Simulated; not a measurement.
Values are calculated unless marked as measured or tabulated.
Species: the fermium ion Fm4+. Configuration: [Rn] 5f9.75 7s0.25 (fractional occupations, a model configuration).

Code: a radial shooting solver on a logarithmic mesh with Libxc functionals. Model: scalar-relativistic Kohn-Sham, B86b exchange with PBE correlation, spin-polarised, spherical densities, finite nucleus; open shells are filled with parallel spins first (spin-orbit coupling, left out, can overturn this in heavy ions); Fermi nuclear charge, rms radius 5.89 fm (estimated from 0.836 A^(1/3) + 0.57 fm).

Energy parts (eV):
total: -944001.12
kinetic: 1153420.89
electron-nucleus: -2424850.19
Hartree: 342411.43
exchange-correlation: -14983.25

Orbitals (lengths in bohr, moments of r in powers of bohr):
orbital  occ.  eigenvalue (eV)   <1/r>       <r^4>
1s up       1        -142620.3   143.7   1.239e-07
1s down     1        -142620.3   143.7   1.239e-07
2s up       1        -27601.24   33.95  0.00001623
2s down     1        -27601.22   33.95  0.00001623
2p up       3        -22198.34   26.91  0.00001624
2p down     3        -22198.32   26.91  0.00001624
3s up       1        -7188.020   12.40   0.0005707
3s down     1        -7187.350   12.40   0.0005707
3p up       3        -5716.224   10.45   0.0007307
3p down     3        -5715.507   10.46   0.0007307
3d up       5        -4598.941   9.593   0.0005719
3d down     5        -4598.374   9.593   0.0005717
4s up       1        -1953.907   5.437     0.01105
4s down     1        -1953.489   5.436     0.01105
4p up       3        -1474.698   4.667     0.01609
4p down     3        -1474.358   4.667     0.01608
4d up       5        -1049.018   4.209     0.01977
4d down     5        -1048.633   4.209     0.01974
4f up       7        -618.7205   3.870     0.02007
4f down     7        -618.0907   3.870     0.02002
5s up       1        -488.3316   2.515      0.1796
5s down     1        -486.3527   2.520      0.1786
5p up       3        -334.7184   2.137      0.3041
5p down     3        -332.2034   2.142      0.3024
5d up       5        -188.7038   1.801      0.5736
5d down     5        -185.8256   1.805      0.5730
6s up       1        -107.7866   1.095       3.844
6s down     1        -105.4096   1.087       3.943
6p up       3         -69.6393  0.8683       8.956
6p down     3         -67.9304  0.8587       9.281
5f up       7         -54.6383   1.295       2.726
5f down  2.75         -51.8495   1.287       2.914
7s up    0.25         -35.1775  0.4724       89.51
7s down     0         -34.3482  0.4715       90.19

The highest occupied level is 7s up at -35.178 eV. The spin density at the nucleus is 154.8 e/bohr^3 (1s 0.6, 2s -3.2, 3s -24.9, 4s 23.9, 5s -79.5, 6s 66.3, 7s 171.7). The density falls to 0.001 e/bohr^3 at r = 3.34 bohr. The electron density at the nucleus is 1.369e+07 e/bohr^3 (large components only). Summed over all electrons, <r^2> = 45.82 bohr^2, which gives a Langevin (diamagnetic) susceptibility term of -36.3 x 10^-6 cm^3/mol.

Cost: the calculation behind this took 0.38 s of wall time on one thread (processor not recorded).
